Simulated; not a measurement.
Correlation energies of `[F][Zn][CH2]S` by basis set

Cartesian coordinates in Å:
```
F 0.516 -1.222 2.814
Zn 0.085 -0.762 1.180
C -0.343 -0.201 -0.609
S 0.746 1.137 -1.177
H -1.390 0.069 -0.739
H -0.137 -1.033 -1.287
H 0.523 2.011 -0.183
```

Total charge 0; spin multiplicity 1. For Zn the d shell is correlated and the shells below it are frozen. Scalar relativity is left out up to krypton. The geometry is a stationary point of PBE0-D4/def2-TZVP. It is one conformer, not always the lowest. Frozen core, restricted reference.

```csv
basis,HF (Eh),MP2 corr.,CCSD corr.,(T),CCSD(T) total
def2-SVP,?,-0.76641,?,-0.01941,?
def2-TZVPP,?,?,-1.09249,-0.03854,?
def2-QZVPP,-2314.53870,-1.20309,–,–,–
```

Problem. Fill in the withheld values. (Estimate.)

Solution. The program gave: def2-SVP HF (Eh): -2313.91836; def2-SVP CCSD corr.: -0.77454; def2-SVP CCSD(T) total: -2314.71231; def2-TZVPP HF (Eh): -2314.47760; def2-TZVPP MP2 corr.: -1.11488; def2-TZVPP CCSD(T) total: -2315.60863.

Wall-clock times of runs on this molecule (7 atoms): PBE0-D4/def2-SVP single point, 1 s; PBE0-D4/def2-TZVPP single point, 2.7 s; PBE0-D4/def2-QZVPP single point, 6.5 s; PBE0-D4/def2-TZVP relaxation, 19 s; PBE0-D4/def2-TZVP vibrational analysis, 78 s. They ran on 4 threads (processor not recorded). The program was a development build.
